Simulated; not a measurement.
Cu(CO)(SiH3) (CH3CuOSi). Total charge 0; singlet. Geometry B3LYP-D4/def2-SVP.

```xyz
7

Cu    0.776    0.415   -0.074
C     2.451    1.280   -0.260
O     3.454    1.789   -0.379
Si   -1.269   -0.660    0.137
H    -2.450    0.205   -0.209
H    -1.553   -1.158    1.527
H    -1.409   -1.871   -0.742
```

The 6-31G sets use Cartesian d functions.

Estimate the orbital energies around the gap (eV) with HF/6-31G, PBE-D4/def2-TZVPD, PBE0-D4/def2-SVP, PBE0-D4/def2-TZVPD, BHLYP-D4/def2-TZVP.


```
orbital  HF/6-31G  PBE-D4/def2-TZVPD  PBE0-D4/def2-SVP  PBE0-D4/def2-TZVPD  BHLYP-D4/def2-TZVP
HOMO−13    -44.22             -30.29            -33.54              -33.85              -37.14
HOMO−12    -23.57             -15.28            -17.45              -17.72              -19.94
HOMO−11    -19.30             -12.88            -14.80              -14.80              -16.48
HOMO−10    -19.30             -12.88            -14.80              -14.79              -16.48
 HOMO−9    -19.27             -12.57            -14.40              -14.50              -16.37
 HOMO−8    -18.15             -12.08            -13.66              -13.77              -15.29
 HOMO−7    -13.26              -7.82             -9.22               -9.39              -11.16
 HOMO−6    -13.26              -7.82             -9.22               -9.39              -11.16
 HOMO−5    -13.06              -7.32             -8.87               -9.11              -11.13
 HOMO−4    -13.06              -7.32             -8.87               -9.11              -11.13
 HOMO−3    -11.86              -7.21             -8.71               -8.86              -10.54
 HOMO−2    -11.39              -7.08             -8.48               -8.60               -9.76
 HOMO−1    -11.39              -7.08             -8.48               -8.60               -9.76
   HOMO     -8.28              -5.89             -6.50               -6.66               -7.34
   LUMO      0.64              -3.56             -2.45               -2.64               -1.51
 LUMO+1      0.64              -3.56             -2.45               -2.64               -1.51
 LUMO+2      2.95              -0.51              0.46                0.12                0.72
 LUMO+3      3.40              -0.51              1.40                0.29                1.89
 LUMO+4      3.40              -0.40              1.40                0.29                1.89
 LUMO+5      3.86              -0.02              2.30                0.58                2.52
```

Time and hardware: 5 timed runs behind this (inputs of 7 atoms) took 0.3 to 2.7 s of wall time each (median 1.9 s), on 4 threads of Arm Neoverse V1. For example: PBE0-D4/def2-SVP single point, 1.1 s; PBE-D4/def2-TZVPD single point, 1.9 s; BHLYP-D4/def2-TZVP single point, 2 s; PBE0-D4/def2-TZVPD single point, 2.7 s. Launch command: `dft run in.yaml --threads 4 --pin off --events-out ev --progress --plain --max-ram 3916MiB`. This isn't a like-for-like benchmark. The hosts were shared with other jobs. The program was a development build.
